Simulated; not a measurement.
Ionisation ladder of plutonium, from Pu XXIII to Pu XLIV. Each ion is in the ground configuration listed by NIST, and IE = E(next ion) - E(this ion). Calculated with a radial shooting solver on a logarithmic mesh with Libxc functionals: non-relativistic Kohn-Sham, TPSS, spin-polarised, spherical densities, point nucleus; open shells are filled with parallel spins first (spin-orbit coupling, left out, can overturn this in heavy ions); meta-GGA in the generalised Kohn-Sham scheme; relativity is left out, which matters for an element this heavy.

| species | configuration | IE, Delta-SCF (eV) | -e(HOMO) (eV) | HOMO | IE, NIST (eV) | kind | error (eV) |
|---|---|---|---|---|---|---|---|
| Pu XXIII | [Xe] 4f14 5d4 | 574.42 | 559.63 | 5d up | 575 | theory | -0.6 |
| Pu XXIV | [Xe] 4f14 5d3 | 604.18 | 589.26 | 5d up | 605 | theory | -0.8 |
| Pu XXV | [Xe] 4f14 5d2 | 634.16 | 619.13 | 5d up | 637 | theory | -2.8 |
| Pu XXVI | [Xe] 4f14 5d1 | 664.34 | 649.22 | 5d up | 668 | theory | -3.7 |
| Pu XXVII | [Xe] 4f14 | 798.33 | 782.55 | 5p | 820 | theory | -21.7 |
| Pu XXVIII | [Kr] 4d10 4f14 5s2 5p5 | 829.82 | 814.11 | 5p down | 850 | theory | -20.2 |
| Pu XXIX | [Kr] 4d10 4f14 5s2 5p4 | 860.89 | 845.46 | 5p down | 890 | theory | -29.1 |
| Pu XXX | [Kr] 4d10 4f14 5s2 5p3 | 901.69 | 885.44 | 5p up | 930 | theory | -28.3 |
| Pu XXXI | [Kr] 4d10 4f14 5s2 5p2 | 934.07 | 917.92 | 5p up | 1030 | theory | -95.9 |
| Pu XXXII | [Kr] 4d10 4f14 5s2 5p1 | 966.01 | 950.15 | 5p up | 1070 | theory | -104.0 |
| Pu XXXIII | [Kr] 4d10 4f14 5s2 | 1057.0 | 1040.8 | 5s | 1180 | theory | -123.0 |
| Pu XXXIV | [Kr] 4d10 4f14 5s1 | 1093.5 | 1077.1 | 5s up | 1220 | theory | -126.5 |
| Pu XXXV | [Kr] 4d10 4f14 | 1461.3 | 1428.5 | 4f | 1340 | theory | +121.3 |
| Pu XXXVI | [Kr] 4d10 4f13 | 1527.4 | 1494.2 | 4f down | 1420 | theory | +107.4 |
| Pu XXXVII | [Kr] 4d10 4f12 | 1594.4 | 1560.7 | 4f down | 1500 | theory | +94.4 |
| Pu XXXVIII | [Kr] 4d10 4f11 | 1662.4 | 1628.3 | 4f down | 1580 | theory | +82.4 |
| Pu XXXIX | [Kr] 4d10 4f10 | 1731.3 | 1696.7 | 4f down | 1660 | theory | +71.3 |
| Pu XL | [Kr] 4d10 4f9 | 1801.1 | 1766.0 | 4f down | 1740 | theory | +61.1 |
| Pu XLI | [Kr] 4d10 4f8 | 1871.6 | 1836.2 | 4f down | 1820 | theory | +51.6 |
| Pu XLII | [Kr] 4d10 4f7 | 1962.1 | 1925.6 | 4f up | 1890 | theory | +72.1 |
| Pu XLIII | [Kr] 4d10 4f6 | 2035.7 | 1998.7 | 4f up | 1990 | theory | +45.7 |
| Pu XLIV | [Kr] 4d10 4f5 | 2110.1 | 2072.8 | 4f up | 2070 | theory | +40.1 |

Reference values: NIST Atomic Spectra Database (exp. = measured, semi-emp. = semi-empirical, theory = theoretical value adopted there). The ionisation energy per charge of the ion left behind rises most, in proportion, at Pu XXXV ([Kr] 4d10 4f14), from 32.163 to 41.750 eV. Relativity is left out here, which matters for elements this heavy. Open shells are spherical and high-spin; term and fine-structure splittings are not resolved.

Run times: 23 timed runs behind this took 0.13 to 0.23 s of wall time each (median 0.2 s), on one thread (processor not recorded).
